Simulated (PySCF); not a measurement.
Species: C₇H₁₀ClPS.
Structure used (GFN2-xTB), in Å, numbered top down from 1:
```xyz
20
C7H10ClPS angstrom
C     -1.330   -1.461    0.016
C     -0.862   -0.001    0.014
C     -1.473    0.729   -1.182
C     -1.303    0.684    1.313
C      0.641    0.041   -0.084
P      1.523    0.804   -1.340
C      3.089    0.353   -0.624
Cl     4.564    0.811   -1.393
C      3.091   -0.354    0.530
S      1.551   -0.733    1.170
H     -1.009   -1.962   -0.894
H     -2.415   -1.507    0.073
H     -0.916   -1.994    0.869
H     -2.559    0.702   -1.123
H     -1.153    1.769   -1.198
H     -1.163    0.258   -2.112
H     -2.389    0.698    1.377
H     -0.941    1.709    1.340
H     -0.911    0.154    2.178
H      3.959   -0.689    1.067
```

Definitions: NICS(0) = −σiso at the ring centroid; NICS(1) = −σiso and NICS(1)zz = −σzz at ±1 Å along the ring normal z. Level: GIAO PBE0/pcSseg-1 (PySCF, non-relativistic, gas phase) on the GFN2-xTB geometry, one conformer.

Ring bond lengths (Å), with Mayer bond orders in brackets: C5–P6 1.714 (1.47), P6–C7 1.780 (1.02), C7–C9 1.353 (1.56), C9–S10 1.710 (1.16), S10–C5 1.732 (1.16).

Task: What do the NICS probes read (ppm)?

Result: 
| ring | type | NICS(0) | NICS(1), two faces | NICS(1)zz, two faces | rms pucker (Å) | centre to ring atoms, mean (Å) |
| --- | --- | --- | --- | --- | --- | --- |
| C5–P6–C7–C9–S10 | 5-membered ring with P and S; formal bonds all aromatic | -10.6 | -10.0 / -10.0 | -20.6 / -20.5 | 0.00 | 1.40 |

Task: What can be read from them?

Result: 
- C5–P6–C7–C9–S10: mean NICS(1)zz -20.5 ppm, shielded.

Task: And the bond-length index? HOMA = 1 − mean of α(R − Ropt)² over the ring bonds, with Krygowski's 1993 parameters (CC: Ropt 1.388 Å, α 257.7 Å⁻²; CP: Ropt 1.698 Å, α 118.91 Å⁻²; CS: Ropt 1.677 Å, α 94.09 Å⁻²).

Result: 
- C5–P6–C7–C9–S10: HOMA 0.69; the largest term is that of P6–C7, α(R − Ropt)² = 0.80.

Task: How shielded are the nuclei of the rings and their hydrogens (means over atoms taken as equivalent)?

Result: 
| atoms | environment | σ isotropic (ppm) |
| --- | --- | --- |
| C5 | substituted aromatic carbon | -30.4 |
| P6 | phosphorus bonded to 2 C | 118.2 |
| C7 | aromatic C–Cl carbon | 29.2 |
| C9 | aromatic CH next to a ring sulfur | 47.9 |
| S10 | thiophene-type sulfur | 195.5 |
| H20 | aromatic hydrogen | 23.96 |

The PBE0/pcSseg-1 NMR shielding run behind this (20 atoms in its input) took 59 s on one thread (processor not recorded).
